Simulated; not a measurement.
The gradient vanishes at this geometry of hexafluorodisilane.

```xyz
8

F     -1.1430     1.1655     1.1651
Si    -1.1946     0.0000     0.0000
F     -1.1430    -1.1655    -1.1651
F     -2.8068     0.0000     0.0000
Si     1.1946     0.0000     0.0000
F      1.1430    -1.1655     1.1651
F      1.1430     1.1655    -1.1651
F      2.8068     0.0000     0.0000
```
Charge 0, spin multiplicity 1.

Problem. A frequency calculation with PBE/def2-TZVP, restricted follows. What does it show?

Solution. Saddle of order 2, 177i, 177i cm⁻¹. Harmonic wavenumbers (cm⁻¹): 177i, 177i, 44, 59, 59, 198, 342, 342, 384, 418, 421, 421 (the lowest ones). The lowest imaginary mode moves mainly the six F atoms (F1, F3, F6 and F7 most, F4 and F8 a little less). Stepping along it and relaxing lowers the energy by 93.7 kcal/mol: the bonds are kept (that point against this one: F–Si 1.59 against 1.61/1.65 Å; Si–Si 2.34 against 2.39 Å; sorted bond angles differing by up to 69°), and the point group is then D3d (minimum).
